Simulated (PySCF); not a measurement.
scandium atom (Sc), doublet (typed; the unrestricted solution is spin-contaminated).

Here is a job for PySCF.
```python
from pyscf import gto, scf, dft

mol = gto.Mole()
mol.atom = '''
    Sc    0.00000000    0.00000000    0.00000000
'''
mol.basis = 'def2-svp'
mol.spin = 1
mol.verbose = 4
mol.build()

mf = dft.UKS(mol)
mf.xc = 'r2scan'
mf.kernel()
mf.analyze()
```

**Question.** Estimate the HOMO energy that R2SCAN/def2-SVP returns for this input.

**Answer.** -3.59 eV

This value belongs to the state on which the SCF converged, which isn't shown to be the lowest.
